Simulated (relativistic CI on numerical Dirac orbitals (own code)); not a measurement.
# Og LV: sensitivity of the levels to the model

Base calculation: Dirac-Coulomb-Breit CI, separate exchange-only KLI orbitals for each configuration, QED by a radiative potential, unscaled Slater integrals.

CI space (outside the closed core [Kr] 4d10): 4f¹⁴5s²5p², 4f¹⁴5s²5p5d, 4f¹⁴5s5p³, 4f¹⁴5s²5d², 4f¹⁴5p⁴, 4f¹⁴5s²5p5f, 4f¹⁴5s5p²5d, 4f¹⁴5s²5p5g, 4f¹⁴5s²5f², 4f¹⁴5s5p²5f, 4f¹⁴5p²5d², 4f¹²5s²5p⁴, 4f¹⁴5s²5d5f, 4f¹⁴5s5p²5g, 4f¹⁴5s²5p6s, 4f¹⁴5s²5g². Levels of other configurations are missing.

Variants: (1) configuration mixing switched off. Shifts of the energy above 4f¹⁴5s²5p² ³P0, in eV, for the lowest level and the first level of each name with at least 55 % of one term (blank where a level changes its place among those of its configuration and J or its character, or is not in the variant):

```
           Level     Base   Δ(1)
  4f¹⁴5s²5p² ³P0     0.00   0.00
  4f¹⁴5s²5p² ³P1   386.62  +0.29
  4f¹⁴5s²5p² ¹D2   390.28  +0.54
4f¹⁴5s²5p5d ³F°2   577.15  -0.30
  4f¹⁴5s²5p² ¹S0   789.13  +2.08
 4f¹⁴5s²5p5f ³G3   877.39  +0.24
  4f¹⁴5s5p³ ³D°3   903.27  +0.75
  4f¹⁴5s5p³ ³P°0   908.22  +0.83
  4f¹⁴5s5p³ ¹D°2   917.28  +1.32
4f¹⁴5s²5p5d ³P°0   980.35  -1.65
4f¹⁴5s²5p5d ³P°1   981.01  -0.58
4f¹⁴5s²5p5d ³F°4  1031.02  -0.29
4f¹⁴5s²5p6s ³P°0  1031.81  -1.14
4f¹⁴5s²5p6s ³P°1  1032.73  -1.04
     4f¹⁴5p⁴ ³P2  1041.95  +4.60
4f¹⁴5s²5p5d ³D°3  1049.29  -1.09
     4f¹⁴5p⁴ ¹S0  1050.35  +5.53
4f¹⁴5s²5p5d ¹P°1  1052.20  -0.59
 4f¹⁴5s5p²5d ⁵D0  1079.99  -1.11
 4f¹⁴5s5p²5d ³F2  1099.29  +0.55
 4f¹⁴5s5p²5d ³P0  1118.85  +0.14
4f¹⁴5s²5p5g ³H°4  1123.04  -0.38
```

At this charge energies of transitions that change n are usually good to better than 1 %, and those within a shell (Δn = 0) to a few per cent.

Ionisation energy from the two ground configurations alone: base 2868.23 eV.

LS names give the leading component of a level, which can be under half, so a name can repeat, a term be missing and a line seem to break the LS rules.

Time and hardware: of two timed runs behind this, the shorter took 0.9 s of wall time and the longer 0.91 s, on one thread (processor not recorded).
